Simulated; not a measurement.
Starting geometry of a relaxation: C2H4F2Si2 (intended: SMILES F[SiH2]C1=C[Si@@H]1F), every atom displaced at random, sigma 0.45 A.

```xyz
10

F      3.4484     0.5428    -1.9878
Si     1.6733    -0.1485    -0.1399
C     -0.7252    -0.0407    -0.2399
C     -1.3612     1.4956     1.1297
Si    -1.3887    -0.9851     0.2123
F     -1.9371    -1.2541     1.1765
H      1.8554    -1.4291    -0.7928
H      1.9004     0.2046     0.9817
H     -1.6347     2.3302     0.8098
H     -1.8306    -0.7157    -1.1496
```
Charge 0, spin multiplicity 1.

The numbers are results of PBE0/def2-TZVP, restricted, not measurements.

After 22 energy evaluations the energy has fallen by 35.21 eV and the intended bonds are there. Against the start: Newly counted as bonds: F1–Si2 (2.65 → 1.60 Å), Si2–C3 (2.40 → 1.84 Å), C3–C4 (2.15 → 1.35 Å), C4–Si5 (2.65 → 1.77 Å). The end point (C1): minimum.

Final geometry:
```xyz
10

F      2.3818     1.4018    -0.4455
Si     1.7431    -0.0528    -0.2448
C     -0.0773     0.0607    -0.0304
C     -1.0308     1.0223     0.0103
Si    -1.7311    -0.5838     0.2706
F     -2.1789    -1.0924     1.7126
H      2.0534    -0.8557    -1.4510
H      2.3504    -0.6588     0.9627
H     -0.9826     2.1015    -0.0799
H     -2.5280    -1.3427    -0.7045
```

Another start of this set ends 0.177 eV lower at this level (F[SiH2]C#C[SiH2]F; C2). Bonds are judged by distance (1.2 times the sum of covalent radii, 1.32 for bridging hydrogen, 1.5 where pieces are held stiffly; atoms across a flat four-ring of two O, N, S or halogen bridges, and doubly bridged s-block atoms, are not joined).
